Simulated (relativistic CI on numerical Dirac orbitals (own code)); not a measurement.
**Bk3+ (5f8) in a crystal field**

Calculated by Dirac-Coulomb-Breit CI, separate exchange-only KLI orbitals for each configuration, model QED (radiative potential, 1s self-energy scaled to tabulated hydrogen-like ionisation energies), valence Slater integrals scaled by 0.8, one configuration in a parametric crystal field (own radial code).

Field parameters in Wybourne normalisation; cubic f-shell fields have B⁴₄ = √(5/14) B⁴₀ and B⁶₄ = −√(7/2) B⁶₀. The field is a parameter set, without covalency.

S and J are read from ⟨S²⟩ = S(S + 1) and ⟨J²⟩ = J(J + 1) of each level; they are not fictitious spins.

D3h, B20 = 1460, B40 = 100, B60 = -550, B66 = -650 cm⁻¹, the lowest 10 levels:

```csv
E (cm⁻¹),Degeneracy,S,J
0.0,1,2.72,6.00
0.6,1,2.73,6.00
213,2,2.73,6.00
405,2,2.73,6.00
551,1,2.73,5.99
572,1,2.72,6.00
677,2,2.72,6.00
747,2,2.72,6.00
770,1,2.72,6.00
4474,1,2.49,4.08
```

Oh, B40 = -4450, B60 = -1770 cm⁻¹, the lowest 16 levels:

| E (cm⁻¹) | Degeneracy | Irrep | S | J |
| --- | --- | --- | --- | --- |
| 0.0 | 2 | E | 2.74 | 5.96 |
| 45.0 | 3 | T2 | 2.73 | 5.96 |
| 199 | 1 | A2 | 2.71 | 5.96 |
| 542 | 3 | T2 | 2.72 | 5.95 |
| 668 | 3 | T1 | 2.71 | 5.95 |
| 776 | 1 | A1 | 2.69 | 5.94 |
| 4028 | 3 | T2 | 2.46 | 4.03 |
| 4578 | 1 | A1 | 2.45 | 4.06 |
| 4628 | 3 | T1 | 2.68 | 4.61 |
| 5001 | 2 | E | 2.78 | 4.80 |
| 5042 | 3 | T1 | 2.65 | 4.47 |
| 5327 | 2 | E | 2.46 | 4.08 |
| 5370 | 3 | T2 | 2.82 | 5.00 |
| 6135 | 3 | T1 | 2.77 | 4.88 |
| 7759 | 3 | T2 | 2.68 | 2.99 |
| 8054 | 1 | A2 | 2.70 | 3.09 |

The next free-ion level lies 4212 cm⁻¹ above the lowest; the field splits the ground level into components whose J stays near 6 as long as their spread is small against that gap.

Levels of this model without a field, named by their leading LS term (the scale mimics covalency, so terms lie below those of the real free ion): ⁷F6 0, ⁷F4 4212, ⁷F5 4879, ⁷F3 7449, ⁷F2 7890, ⁷F1 9470, ⁷F0 9699, ³H6 14888 cm⁻¹.
